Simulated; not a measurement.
Results of a calculation; reference values are marked as such.
Correlation energies from several functionals, in hartree. Species: Cu+ [Ar] 3d10; Al2+ [Ne] 3s1; Ge21+ [Ne] 3s1; Fr [Rn] 7s1. Code: a radial shooting solver on a logarithmic mesh with Libxc functionals. Model: non-relativistic Kohn-Sham, exchange-only PBE, spin-polarised, spherical densities, point nucleus. Every spin shell is full or empty, so the densities are truly spherical. Functionals are evaluated on that one density, not self-consistently.

PW92: Cu+ -2.5116; Al2+ -0.87668; Ge21+ -1.2161; Fr -9.0754
VWN5: Cu+ -2.5235; Al2+ -0.88120; Ge21+ -1.2210; Fr -9.1113
Wigner: Cu+ -1.4914; Al2+ -0.54261; Ge21+ -0.56986; Fr -4.6654
Chachiyo: Cu+ -2.4726; Al2+ -0.86094; Ge21+ -1.2041; Fr -8.9789
PBE: Cu+ -1.3234; Al2+ -0.39164; Ge21+ -0.44930; Fr -5.3656
PBEsol: Cu+ -1.5161; Al2+ -0.46359; Ge21+ -0.53880; Fr -6.0012
LYP: Cu+ -1.3491; Al2+ -0.44298; Ge21+ -0.53361; Fr -4.7023
AM05: Cu+ -2.3119; Al2+ -0.79050; Ge21+ -1.1014; Fr -8.5615
TPSS: Cu+ -1.3266; Al2+ -0.39313; Ge21+ -0.45115; Fr -5.3617
revTPSS: Cu+ -1.3476; Al2+ -0.40306; Ge21+ -0.45766; Fr -5.4074
SCAN: Cu+ -1.3393; Al2+ -0.38977; Ge21+ -0.45335; Fr -5.3960
B95: Cu+ -1.5829; Al2+ -0.46197; Ge21+ -0.65427; Fr -6.6720
Tao-Mo: Cu+ -1.2610; Al2+ -0.35388; Ge21+ -0.41271; Fr -5.2463

Timing: 4 timed runs behind this took 0.15 to 0.43 s of wall time each, on one thread (processor not recorded).
